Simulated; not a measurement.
```yaml
crystal:
  periodic: [false, false, false]
  atoms:
    - {symbol: In, position_ang: [-1.547659, 0.298593, -0.143606]}
    - {symbol: In, position_ang: [2.869500, -0.916217, -0.509150]}
    - {symbol: N, position_ang: [1.358807, 0.155356, 1.035205]}
    - {symbol: N, position_ang: [-3.398020, 0.602045, -0.451604]}
    - {symbol: N, position_ang: [0.717371, -0.139777, 0.069165]}
basis:
  gaussian: {orbitals: def2-TZVP, fitting: {mean_field: cc-pVTZ-jkfit}, nuclear_model: gaussian}
magnetization: {spin_polarized: false, initial_magnetization: 1}
hamiltonian: {xc: {name: r2SCAN0}, dispersion: d3bjatm}
scf: {lower_state_search: full}
```

```sh
$ dft run in.yaml --threads 4 --pin off --events-out ev --progress --plain --max-ram 4787MiB
```

Shortened log:

```
Functional definition: r2SCAN0
Error: [file] the basis set cc-pVTZ-JKFIT has no functions for In
```

Run time 0.3 s (4 threads of Arm Neoverse V1 on a shared host).

In the def2 sets In takes a core potential; there is no spin–orbit coupling.

With spin_polarized false and unpaired electrons the run is restricted open-shell.
